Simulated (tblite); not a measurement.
A geometry optimisation, step by step.

Compound: C₄H₅F₂SSe (doublet state).
SMILES with atom numbers: `[CH2:1][C:2](=[S:3])[C@H:4]([SeH:5])[CH:6]([F:7])[F:8]` (hydrogens: H9, H10 on C1; H11 on C4; H12 on Se5; H13 on C6)
Bond orders are those of one Lewis drawing.

Computed with GFN2-xTB (tblite), gas phase: L-BFGS steps from a force-field or distance-geometry start until the largest atomic force falls under 0.01 eV/Å. 6 of its 169 geometries are shown.

Step 0: E = -729.5369 eV, largest atomic force 12.634 eV/Å
```
atom  x, y, z in Å  |  force x, y, z in eV/Å
C1      2.021   -0.619    0.793   -1.391   1.692  -1.536
C2      0.530   -0.674    0.634    6.901   6.634  -4.815
S3     -0.200   -1.631    1.448   -5.166  -8.630   7.645
C4     -0.246    0.177   -0.284    0.322  -0.436  -1.959
Se5     0.089    2.060   -0.092    0.447   1.607  -0.288
C6     -1.719   -0.195   -0.139   -0.128   0.515  -1.549
F7     -2.417    0.627   -1.020    0.179  -0.764   1.119
F8     -1.891   -1.474   -0.621   -0.320   0.979   0.297
H9      2.362    0.383    1.104    0.029  -0.827   0.273
H10     2.457   -0.920   -0.153    0.495  -0.439   0.412
H11     0.061   -0.111   -1.325   -0.242   0.315   0.390
H12     0.995    2.492   -1.279   -0.661  -0.698   0.679
H13    -2.049   -0.115    0.915   -0.466   0.050  -0.669
```

Step 34: E = -732.5820 eV, largest atomic force 0.292 eV/Å
```
atom  x, y, z in Å  |  force x, y, z in eV/Å
C1      1.968   -0.453    0.606    0.057   0.157   0.113
C2      0.649   -0.668    0.492    0.145  -0.040  -0.030
S3     -0.014   -2.085    1.200   -0.106  -0.130   0.201
C4     -0.252    0.209   -0.336    0.009  -0.076  -0.070
Se5    -0.041    2.186   -0.027   -0.064  -0.218   0.118
C6     -1.727   -0.139   -0.174   -0.018  -0.025   0.073
F7     -2.494    0.721   -0.883    0.057  -0.054   0.004
F8     -1.987   -1.375   -0.658   -0.059   0.167  -0.232
H9      2.430    0.440    0.220    0.045   0.016  -0.087
H10     2.590   -1.150    1.143   -0.043   0.103  -0.045
H11     0.009    0.053   -1.386   -0.036   0.062  -0.161
H12     0.930    2.388   -1.085    0.029  -0.053  -0.012
H13    -2.067   -0.126    0.870   -0.017   0.093   0.127
```

Step 67: E = -732.6595 eV, largest atomic force 0.116 eV/Å
```
atom  x, y, z in Å  |  force x, y, z in eV/Å
C1      1.972   -0.420    0.525   -0.114  -0.014  -0.018
C2      0.644   -0.627    0.560    0.008  -0.006  -0.032
S3     -0.043   -1.826    1.589    0.045   0.101  -0.031
C4     -0.272    0.171   -0.339   -0.014  -0.061   0.017
Se5    -0.103    2.136   -0.005    0.029   0.011  -0.010
C6     -1.749   -0.190   -0.230   -0.012  -0.048  -0.020
F7     -2.515    0.825   -0.706    0.027  -0.094   0.019
F8     -2.018   -1.261   -1.013   -0.008   0.060   0.067
H9      2.404    0.322   -0.127    0.014  -0.024   0.015
H10     2.640   -0.993    1.140    0.006  -0.013   0.017
H11     0.028    0.028   -1.383   -0.024   0.010  -0.024
H12     1.094    2.257   -0.823   -0.008   0.029   0.070
H13    -2.086   -0.421    0.794    0.051   0.050  -0.070
```

Step 101: E = -732.7546 eV, largest atomic force 0.343 eV/Å
```
atom  x, y, z in Å  |  force x, y, z in eV/Å
C1      1.960   -0.689    0.227   -0.052   0.095   0.147
C2      0.683   -0.419    0.546    0.033  -0.079   0.066
S3      0.069   -0.822    2.110    0.036  -0.003  -0.026
C4     -0.252    0.246   -0.409   -0.060   0.047  -0.004
Se5    -0.459    2.214   -0.055    0.091   0.014   0.025
C6     -1.682   -0.268   -0.331   -0.181  -0.039  -0.115
F7     -2.506    0.609   -0.982    0.161  -0.285   0.103
F8     -1.808   -1.462   -0.965    0.012   0.299   0.146
H9      2.410   -0.394   -0.707   -0.119  -0.082  -0.012
H10     2.586   -1.187    0.948    0.074   0.021  -0.056
H11     0.122    0.134   -1.433   -0.064   0.054  -0.011
H12     0.931    2.414    0.330   -0.022  -0.045  -0.019
H13    -2.059   -0.376    0.705    0.092   0.002  -0.242
```

Step 134: E = -732.7886 eV, largest atomic force 0.064 eV/Å
```
atom  x, y, z in Å  |  force x, y, z in eV/Å
C1      1.895   -0.824    0.140    0.010   0.009   0.002
C2      0.724   -0.307    0.527   -0.018   0.012  -0.010
S3      0.240   -0.266    2.188   -0.008   0.002   0.040
C4     -0.233    0.328   -0.428    0.010  -0.015  -0.015
Se5    -0.516    2.252    0.059   -0.060  -0.008  -0.020
C6     -1.620   -0.294   -0.385    0.012  -0.001  -0.006
F7     -2.461    0.447   -1.149    0.008  -0.006   0.017
F8     -1.606   -1.535   -0.919   -0.003   0.025   0.003
H9      2.196   -0.832   -0.893   -0.007  -0.004  -0.023
H10     2.575   -1.251    0.855   -0.013  -0.033   0.009
H11     0.131    0.284   -1.460    0.017   0.017   0.005
H12     0.714    2.349    0.819    0.027   0.014   0.001
H13    -2.043   -0.353    0.629    0.024  -0.013  -0.004
```

Step 168: E = -732.8235 eV, largest atomic force 0.007 eV/Å
```
atom  x, y, z in Å  |  force x, y, z in eV/Å
C1      1.750   -1.031    0.148    0.005  -0.005   0.001
C2      0.780   -0.216    0.554   -0.002   0.001   0.002
S3      0.467    0.206    2.213   -0.001   0.001   0.000
C4     -0.203    0.437   -0.370   -0.001   0.003   0.001
Se5    -0.726    2.187    0.432   -0.007  -0.002  -0.001
C6     -1.500   -0.355   -0.437   -0.001   0.001  -0.002
F7     -2.481    0.421   -0.968   -0.001   0.000   0.001
F8     -1.371   -1.423   -1.250    0.001   0.000  -0.001
H9      1.882   -1.269   -0.893    0.001   0.000  -0.003
H10     2.417   -1.495    0.852    0.001   0.000   0.001
H11     0.177    0.587   -1.387   -0.001  -0.002  -0.003
H12     0.644    2.660    0.539    0.006   0.000   0.002
H13    -1.842   -0.707    0.548   -0.001   0.002   0.001
```

Task: Summarise the path.

Result: The energy falls by 75.79 kcal/mol from step 0 to step 168; nine tenths of that is first reached at step 30. It rises by more than 0.2 meV at steps 81, 125, 128, 151 and 155. The largest force goes from 12.634 to 0.007 eV/Å. Among the bonds C2=S3 changes most, from 1.453 to 1.740 Å; the atoms move by 1.205 Å rms after alignment.

Task: Follow the three bonds and two angles with the largest change from start to end.

Result: 
| step | E above end (kcal/mol) | largest force (eV/Å) | C2=S3 (Å) | C1–C2 (Å) | Se5–H12 (Å) | C2–C1–H10 (°) | C4–Se5–H12 (°) |
| --- | --- | --- | --- | --- | --- | --- | --- |
| 0 | 75.79 | 12.634 | 1.453 | 1.500 | 1.555 | 107.3 | 107.3 |
| 7 | 36.78 | 0.664 | 1.648 | 1.430 | 1.450 | 119.2 | 98.9 |
| 15 | 32.10 | 0.353 | 1.641 | 1.430 | 1.431 | 120.2 | 92.1 |
| 22 | 22.58 | 1.490 | 1.680 | 1.388 | 1.407 | 116.2 | 100.8 |
| 29 | 8.06 | 0.883 | 1.731 | 1.340 | 1.466 | 118.7 | 99.3 |
| 37 | 4.93 | 0.256 | 1.730 | 1.341 | 1.461 | 119.7 | 94.3 |
| 44 | 4.44 | 0.116 | 1.722 | 1.342 | 1.450 | 120.9 | 93.9 |
| 51 | 4.30 | 0.105 | 1.718 | 1.342 | 1.451 | 120.8 | 95.5 |
| 58 | 4.10 | 0.115 | 1.722 | 1.343 | 1.453 | 121.3 | 94.9 |
| 66 | 3.83 | 0.077 | 1.721 | 1.343 | 1.454 | 121.4 | 93.5 |
| 73 | 3.42 | 0.114 | 1.722 | 1.342 | 1.457 | 120.8 | 92.3 |
| 80 | 2.92 | 0.127 | 1.722 | 1.343 | 1.457 | 120.0 | 92.1 |
| 88 | 2.36 | 0.096 | 1.720 | 1.343 | 1.457 | 121.3 | 92.9 |
| 95 | 2.12 | 0.154 | 1.724 | 1.345 | 1.460 | 121.1 | 94.2 |
| 102 | 1.48 | 0.139 | 1.720 | 1.343 | 1.455 | 119.5 | 94.6 |
| 110 | 1.10 | 0.054 | 1.726 | 1.342 | 1.454 | 121.1 | 93.4 |
| 117 | 1.05 | 0.041 | 1.725 | 1.342 | 1.454 | 120.9 | 93.6 |
| 124 | 0.95 | 0.079 | 1.731 | 1.340 | 1.453 | 120.5 | 93.7 |
| 131 | 0.83 | 0.066 | 1.734 | 1.339 | 1.455 | 120.7 | 94.3 |
| 139 | 0.75 | 0.063 | 1.733 | 1.339 | 1.452 | 121.1 | 93.9 |
| 146 | 0.63 | 0.111 | 1.730 | 1.335 | 1.452 | 121.2 | 93.2 |
| 153 | 0.37 | 0.150 | 1.734 | 1.332 | 1.444 | 121.2 | 94.1 |
| 161 | 0.03 | 0.054 | 1.739 | 1.329 | 1.454 | 121.4 | 94.0 |
| 168 | 0.00 | 0.007 | 1.740 | 1.330 | 1.454 | 121.1 | 93.9 |

What follows is the cost of the whole relaxation. The run took 1.4 s of wall time on one thread of an Arm Neoverse V1, shared host with 64 logical CPUs at a one-minute load of 20.
